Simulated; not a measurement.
Results of a calculation; reference values are marked as such.
Task: Species: Pa XXIII. Configuration: [Xe] 4f14 5d1 (the NIST ground configuration). Level of theory: Dirac Kohn-Sham, BLYP, spin-unpolarised, spherical densities, finite nucleus; open shells fill j = l - 1/2 first; Fermi nuclear charge, rms radius 5.6995 fm (a radial shooting solver on a logarithmic mesh with Libxc functionals). Some entries of the table are withheld. Estimate them.

orbital  occ.  eigenvalue (hartree)  <r> (bohr)
1s1/2       2             -4158.312         (1)
2s1/2       2             -788.8055     0.05750
2p1/2       2             -761.8111     0.04660
2p3/2       4             -628.5344     0.05668
3s1/2       2             -212.0910      0.1496
3p1/2       2             -199.6702      0.1405
3p3/2       4             -169.0068      0.1586
3d3/2       4             -149.0063         (2)
3d5/2       6             -142.7386         (3)
4s1/2       2             -66.98670         (4)
4p1/2       2             -61.36986      0.3229
4p3/2       4             -53.34567      0.3584
4d3/2       4                   (5)      0.3548
4d5/2       6                   (6)      0.3653
4f5/2       6             -30.92710      0.3528
4f7/2       8             -30.53544      0.3579
5s1/2       2                   (7)      0.6515
5p1/2       2             -25.34015      0.6700
5p3/2       4             -23.13459      0.7291
5d3/2       1                   (8)      0.7750
5d5/2       0                   (9)      0.7915
6s1/2       0             -15.12238       1.144
6p1/2       0             -14.11066       1.187
6p3/2       0             -13.24860       1.266

Result: 
(1) 1s1/2 <r> (bohr): 0.01388
(2) 3d3/2 <r> (bohr): 0.1368
(3) 3d5/2 <r> (bohr): 0.1422
(4) 4s1/2 <r> (bohr): 0.3247
(5) 4d3/2 eigenvalue (hartree): -44.30006
(6) 4d5/2 eigenvalue (hartree): -42.80750
(7) 5s1/2 eigenvalue (hartree): -27.62586
(8) 5d3/2 eigenvalue (hartree): -19.57893
(9) 5d5/2 eigenvalue (hartree): -19.18845

The calculation behind this took 0.15 s on one thread (processor not recorded).
